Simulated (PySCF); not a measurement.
## How methods differ on the ionisation energy of Fr⁸⁵⁺

Fr⁸⁵⁺ 1s2 → Fr⁸⁶⁺ 1s1 [1s1/2^1, M_J = 1/2], as a difference of total energies. Calculation: PySCF 2.14, in an even-tempered Gaussian basis (14 s from 340 bohr⁻², ratio 2.4; 12 p from 440 bohr⁻², ratio 2.4; 3 d from 1400 bohr⁻², ratio 2.6; 3 f from 2000 bohr⁻², ratio 2.6); the two-component X2C-1e Hamiltonian. Correlated levels: nothing frozen; the 26 highest virtual spinors dropped. "Screened" scales the spin-orbit matrix elements by Boettger's factors to mimic the two-electron term; Breit and QED terms are absent.

```tsv
method	ionisation energy (eV)	difference from reference (eV)
GHF (screened spin-orbit)	114159.2	+337.3
GMP2 (screened spin-orbit)	114161.6	+339.7
```

Reference: 113821.9 ± 0.5 eV (theoretical estimate listed by NIST; NIST Atomic Spectra Database, ionization energies).

For this ion Breit and QED terms and the two-electron picture change, all absent here, outweigh the correlation shift from GHF to GMP2.
